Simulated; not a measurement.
Cost and result up the ladder for AlMe2(NMe2) (C4H12AlN) (18 atoms). The state is a singlet with charge 0. Geometry: PBE-D4/def2-SVP.

Cartesian coordinates in Å:
```
Al -0.481 0.326 0.650
C 0.384 0.517 2.412
H 1.315 1.121 2.355
H 0.672 -0.468 2.840
H -0.286 1.010 3.147
C -2.345 0.824 0.245
H -2.903 1.104 1.163
H -2.903 -0.003 -0.243
H -2.397 1.693 -0.446
N 0.515 -0.354 -0.699
C 1.892 -0.780 -0.546
C 0.024 -0.533 -2.051
H 2.028 -1.862 -0.794
H 2.241 -0.632 0.497
H 2.586 -0.213 -1.216
H -1.031 -0.199 -2.139
H 0.622 0.049 -2.796
H 0.066 -1.601 -2.378
```

Hardware A = 2 threads of AMD EPYC 7R13 on a shared host; B = 2 threads of AMD EPYC 7R13 on a shared host and a share (18 GiB) of an NVIDIA H100 80GB HBM3. Times are rough, and most runs start from the orbitals of an earlier one. PBE0-D4/def2-TZVP serves as the yardstick here, not as an exact answer. Differences are given only for rows in sets of like size (and for xTB, whose basis is part of the method), since another set adds its own error. Binding counts from free atoms at the same level (Al doublet, C triplet, H doublet, N quartet; other spins of the atoms weren't run), without zero-point energy or a counterpoise term.

Correlated methods freeze 10 core orbitals. The rows differ in basis, and correlated rows in double-zeta sets carry the largest basis error.

Correlated methods converge slowly with the basis, most of all in double-zeta sets.

```json
{"level": "PBE-D4/def2-SVP [A]", "functions": "148", "wall time": "2.2 s", "binding energy per atom (eV)": "3.94", "difference from PBE0-D4/def2-TZVP (eV)": "–"}
{"level": "PBE0-D4/def2-SVP [A]", "functions": "148", "wall time": "3.1 s", "binding energy per atom (eV)": "3.89", "difference from PBE0-D4/def2-TZVP (eV)": "–"}
{"level": "PBE-D4/def2-TZVP [A]", "functions": "264", "wall time": "4.1 s", "binding energy per atom (eV)": "3.91", "difference from PBE0-D4/def2-TZVP (eV)": "0.05"}
{"level": "revPBE-D4/def2-TZVP [A]", "functions": "264", "wall time": "4.1 s", "binding energy per atom (eV)": "3.83", "difference from PBE0-D4/def2-TZVP (eV)": "-0.03"}
{"level": "PBE0-D4/def2-TZVP [A]", "functions": "264", "wall time": "6 s", "binding energy per atom (eV)": "3.86", "difference from PBE0-D4/def2-TZVP (eV)": "0.00"}
{"level": "r2SCAN-D4/def2-TZVP [A]", "functions": "264", "wall time": "7 s", "binding energy per atom (eV)": "3.86", "difference from PBE0-D4/def2-TZVP (eV)": "-0.01"}
{"level": "MP2/def2-TZVP [A]", "functions": "264", "wall time": "7 s", "binding energy per atom (eV)": "3.74", "difference from PBE0-D4/def2-TZVP (eV)": "-0.12"}
{"level": "r2SCANh-D4/def2-TZVP [A]", "functions": "264", "wall time": "9 s", "binding energy per atom (eV)": "3.84", "difference from PBE0-D4/def2-TZVP (eV)": "-0.02"}
{"level": "CCSD(T)/def2-SVP [B]", "functions": "148", "wall time": "12 s", "binding energy per atom (eV)": "3.69", "difference from PBE0-D4/def2-TZVP (eV)": "–"}
```
